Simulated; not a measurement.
A set of 12 reactions (group exchange), with CCSD(T)/CBS values in kJ/mol:

```
                                                                        reaction      ΔE
                         `[SiH3]O[SiH2]S` + `C=C=O` → `O=C=C[SiH3]` + `O[SiH2]S`    72.1
                           `OC[CH2][GaH2]` + `F[SiH3]` → `F[SiH2][GaH2]` + `CCO`    11.7
           `C[SiH](Cl)CF` + `[SiH3]CC(Cl)Cl` → `C[SiH]([SiH3])CF` + `ClCC(Cl)Cl`   168.5
`N[SiH2]C(=O)[SeH]` + `C[O][GeH2][CH3]` → `C[O][GeH]([CH3])[SeH]` + `N[SiH2]C=O`   -53.0
           `O[Si@@H](Cl)[Si@@H](O)Cl` + `C=C` → `C=C[Si@H](O)[Si@@H](O)Cl` + HCl   103.9
             `C#C[Se][SiH3]` + `CC(F)[SiH2]N` → `N[SiH2][Se][SiH3]` + `C#CC(C)F`  -114.9
                               `CC(F)(F)CCl` + GeH₄ → `C[C](F)(F)[GeH3]` + `CCl`    17.8
                                               `CC1OB1N` + CH₄ → `CB1OC1C` + NH₃    89.9
               `Cl[SiH2]O[SiH2]Cl` + `C/C=N/C` → `C/C=N\[SiH2]Cl` + `CO[SiH2]Cl`   111.9
                                   `[TeH]C1=NC1` + `CCl` → `ClC[TeH]` + `C1=NC1`    35.3
                       `CC(=O)C(C(C)=O)C(C)C` + CH₄ → `CC(=O)C(C)C(C)=O` + `CCC`    16.2
                                              `CB(Cl)CN` + CH₄ → `CB(C)CN` + HCl   103.2
```

Gas-phase electronic energies from the program, PBE0-D4/def2-TZVP geometries. CCSD(T)/CBS adds triple-zeta CCSD(T) − MP2 to the extrapolated MP2 energy (def2 sets, frozen cores). This one scheme is used for every species. Double bonds are as drawn, so ΔE can hold a change between cis and trans. DFT in def2-TZVPP. B3LYP here is the variant with VWN-RPA as its local correlation; programs differ in this. def2 core potentials past Kr. For Ga, Ge, Se, Te outer-core shells are correlated without core-valence functions, which leaves a few kJ/mol of doubt a bond. Scalar relativity is left out up to krypton. Each species was taken in one conformer, which may not be the lowest. Close contacts that the SMILES don't draw, and that count in the energies: Ga···O 2.21 Å in `OC[CH2][GaH2]`.

Task: Give the mean, mean absolute and largest difference (level minus CCSD(T)/CBS, kJ/mol) for: PBE-D4, r2SCAN-D4, B3LYP-D4, ωB97X-V, ωB97M-V, B2PLYP, PBE, PBE0, B3LYP, HF/def2-TZVPP, SCS-MP2/def2-TZVPP, CCSD/def2-TZVPP, MP2/def2-QZVPP, MP2/CBS(def2). (Best estimate.)

Result: Computed: 
```
             level  mean  mean absolute  largest
            PBE-D4  -3.5            9.4    -19.4
         r2SCAN-D4   1.4            5.5     15.4
          B3LYP-D4   0.2            5.8    -13.2
           ωB97X-V  -0.5            2.9     -5.8
           ωB97M-V   0.5            2.4     -5.3
            B2PLYP   1.1            4.7     -9.2
               PBE  -4.2           11.1    -23.0
              PBE0  -3.3            7.1    -18.5
             B3LYP  -1.0            8.2    -19.0
     HF/def2-TZVPP   1.0           10.1    -21.0
SCS-MP2/def2-TZVPP   2.9            3.1      8.2
   CCSD/def2-TZVPP   0.3            2.5     -4.4
    MP2/def2-QZVPP   3.3            3.7     10.6
     MP2/CBS(def2)   2.9            3.7     11.4
```

The largest T1 diagnostic in the set is 0.016, for `C=C=O` (customary mark 0.02).

CCSD(T)/CBS is a level of theory with its own doubt, and the functionals carry their triple-zeta basis error, so these figures describe this set and don't rank the functionals.

Wall times of runs on species here (2 to 24 atoms): PBE-D4/def2-TZVPP single point (44 runs), 0.25 to 12 s each on 2 to 4 threads, plus one NVIDIA H100 GPU for 5 of the runs; B3LYP-D4/def2-TZVPP single point (44 runs), 0.25 to 13 s each on 2 to 4 threads, plus one NVIDIA H100 GPU for 5 of the runs; B97M-V/def2-TZVPP single point (28 runs), 0.7 to 14 s each on 2 to 4 threads; CCSD(T)/def2-QZVPP single point (8 runs), 0.95 to 61 s each on 2 threads, plus one NVIDIA H100 GPU for one of the runs; PBE0-D4/def2-TZVP relaxation (44 runs), 0.65 s to 2.7 min each on 2 to 4 threads, plus one NVIDIA H100 GPU for 5 of the runs; PBE0-D4/def2-TZVP vibrational analysis (28 runs), 1.5 s to 3.2 min each on 2 to 4 threads. They ran on various AMD EPYC, Arm Neoverse and Intel Xeon processors (where recorded). Some hosts and some GPUs were shared with other jobs. The program was a development build.
